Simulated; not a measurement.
Results of a calculation; reference values are marked as such.
Cm LXXVI, 21 electrons, occupied as [Ar] 3d3.

Code: a radial shooting solver on a logarithmic mesh with Libxc functionals. Model: scalar-relativistic Kohn-Sham, SCAN, spin-polarised, spherical densities, finite nucleus; open shells are filled with parallel spins first (spin-orbit coupling, left out, can overturn this in heavy ions); meta-GGA in the generalised Kohn-Sham scheme; Fermi nuclear charge, rms radius 5.8153 fm.

Energy parts (eV):
total: -669863.52
kinetic: 831975.61
electron-nucleus: -1563434.66
Hartree: 69132.94
exchange-correlation: -7537.41

Orbitals (lengths in bohr, moments of r in powers of bohr):
orbital  occ.  eigenvalue (eV)  <1/r>
1s up       1        -135078.0  132.6
1s down     1        -135077.2  132.6
2s up       1        -30632.25  31.49
2s down     1        -30604.65  31.52
2p up       3        -26180.14  25.66
2p down     3        -26155.95  25.68
3s up       1        -11767.45  12.14
3s down     1        -11732.47  12.11
3p up       3        -10499.50  10.52
3p down     3        -10465.80  10.50
3d up       3        -9613.818  9.713

The highest occupied level is 3d up at -9613.8 eV. Summed over all electrons, <r^2> = 0.2454 bohr^2, which gives a Langevin (diamagnetic) susceptibility term of -0.194 x 10^-6 cm^3/mol. Spin moment in Bohr magnetons: 3. The electron density at the nucleus is 9.585e+06 e/bohr^3 (large components only). For comparison, the ionisation energy in NIST's Atomic Spectra Database is 9820 eV (theoretical). In exact Kohn-Sham theory the highest level is minus the ionisation energy, but local and semilocal functionals leave it too shallow, through self-interaction and a potential that decays too fast; potentials with the right tail come closer.

Empty levels of this run are not shown, since the potential may be unsettled where no density lies.

Timing: the run behind this took 0.12 s (wall time) on one thread (processor not recorded).
